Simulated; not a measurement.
C2H3N2, SMILES `C[N+]C#N` (charge 1, multiplicity 1).

Z-matrix (Å, degrees):
```
N
C 1 1.2701
N 2 1.1864 1 173.56
C 1 1.3766 2 126.11 3 -178.92
H 4 1.0862 1 118.79 2 -0.04
H 4 1.1205 5 115.00 1 126.29
H 4 1.1207 5 114.98 6 107.43
```
Charge +1, spin multiplicity 1.

Task: Give the natural occupations of the active orbitals, the CASSCF energy and the corrected energy for frozen-core fic-MRCISD+Q@CASSCF(2e,2o)/cc-pVTZ // B3LYP-D3(BJ)/def2-TZVP.

Result: 
```json
{
  "natural_occupations": "1.87, 0.13",
  "CASSCF energy": "-186.0246 Ha",
  "corrected_energy": "-186.6983 Ha",
  "weight_of_the_reference": "0.862"
}
```
